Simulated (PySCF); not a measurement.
This PySCF input asks for the NMR shieldings of `c1(C(C)=O)ccc(OC)cc1`, C₉H₁₀O₂; the geometry comes from GFN2-xTB.

```python
import basis_set_exchange as bse
import numpy as np
from pyscf import gto, dft
from pyscf.prop import nmr

atoms = """
C     3.853236   -0.240979    0.115264
O     2.731898   -1.062616   -0.113023
C     1.493520   -0.523630   -0.003909
C     0.426284   -1.397294   -0.239818
C    -0.875265   -0.959961   -0.157621
C    -1.156696    0.370562    0.163939
C    -2.524671    0.924915    0.271136
C    -3.675271   -0.019415    0.015237
O    -2.716107    2.089094    0.551950
C    -0.086043    1.233106    0.397835
C     1.222545    0.804542    0.318768
H     4.721907   -0.882139   -0.026577
H     3.895197    0.587994   -0.598125
H     3.858374    0.155337    1.135457
H     0.656101   -2.421877   -0.487820
H    -1.671961   -1.662175   -0.346032
H    -3.611812   -0.423266   -0.992511
H    -4.611641    0.521289    0.127406
H    -3.648758   -0.843538    0.724308
H    -0.308926    2.260164    0.646290
H     2.019169    1.506829    0.507739
"""
names = dict.fromkeys(["C", "O", "H"], "pcSseg-1")
basis = {el: gto.basis.parse(bse.get_basis(n, elements=[el], fmt="nwchem")) for el, n in names.items()}
mol = gto.M(atom=atoms, basis=basis, charge=0, verbose=0)
mf = dft.RKS(mol, xc="PBE0")
mf.grids.level = 2
mf.grids.alignment = dft.numint.BLKSIZE   # the property module wants whole blocks of grid points
mf.conv_tol = 1e-9
mf.kernel()

calc = nmr.RKS(mf)   # GIAO
C = mf.mo_coeff
Co = C[:, mf.mo_occ > 0]
resp = mf.gen_response(singlet=True, hermi=2)
def vind(x):   # induced exchange potential for any number of trial vectors
    d = np.einsum("pi,xij,qj->xpq", C, 2 * x.reshape(-1, C.shape[1], Co.shape[1]), Co, optimize=True)
    return np.einsum("xpq,pi,qj->xij", resp(d - d.transpose(0, 2, 1)), C, Co, optimize=True).ravel()
mo1, _ = nmr.rhf.solve_mo1(calc, with_cphf=vind)
sigma = calc.kernel(mo1)
for i, s in enumerate(sigma):   # ppm
    print("%2d %-2s %9.2f" % (i, mol.atom_pure_symbol(i), np.trace(s) / 3))
```

Question: What are the results?

Answer: 
```
 0 C     130.83
 1 O     219.50
 2 C      16.39
 3 C      64.39
 4 C      50.86
 5 C      53.80
 6 C     -11.30
 7 C     158.56
 8 O    -294.82
 9 C      48.77
10 C      74.41
11 H      27.38
12 H      27.91
13 H      27.91
14 H      24.50
15 H      23.73
16 H      29.01
17 H      29.45
18 H      29.01
19 H      23.01
20 H      24.82
```

These numbers come from an equivalent density-fitted implementation of the same equations, which agrees with the script to about 0.01 ppm for H and up to a few tenths of a ppm for heavy atoms, so last digits may differ.

Question: Turn these shieldings into chemical shifts. Shifts are taken against calculated references (same method and geometry level): TMS for ¹³C (186.93 ppm), ¹H (31.72 ppm); ¹⁷O (336.08 ppm) against H2O.

Answer: Averaging equivalent atoms: C 6: 198.2; C 2: 170.5; C 4/9: 137.1; C 5: 133.1; C 3/10: 117.5; C 0: 56.1; C 7: 28.4; O 8: 630.9; O 1: 116.6; H 15/19: 8.35; H 14/20: 7.06; H 11/12/13: 3.98; H 16/17/18: 2.56 ppm. Unscaled 17O shifts of doubly bonded oxygen tend to come out too high, by tens of ppm or more. Experimental scales use liquid or dissolved standards, which lie at an offset from isolated H2O (liquid H2O: subtract about 36 ppm).

Size and cost of the density-fitted run: 237 basis functions, 49 s wall time on 1 thread of an x86-64 server CPU, shared host.
